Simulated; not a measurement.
Results of a calculation; reference values are marked as such.
All-electron atom: F5+ in [He] 2s2. Level of theory: non-relativistic Kohn-Sham, exchange-only LDA, spin-unpolarised, spherical densities, point nucleus (a radial shooting solver on a logarithmic mesh with Libxc functionals).

Unscreened Slater integrals over Kohn-Sham orbitals (hartree). Empty in this configuration: 2p.

integral,value
"F0(2s,2s)",1.1167
"F0(2s,1s)",1.5646
"G0(2s,1s)",0.14187
"F0(2s,2p)",1.1700
"G1(2s,2p)",0.68957
"F0(1s,1s)",5.3331
"F0(1s,2p)",1.7132
"G1(1s,2p)",0.26625
"F0(2p,2p)",1.2512
"F2(2p,2p)",0.59401

The calculation behind this took 0.75 s (wall time) on one thread (processor not recorded).
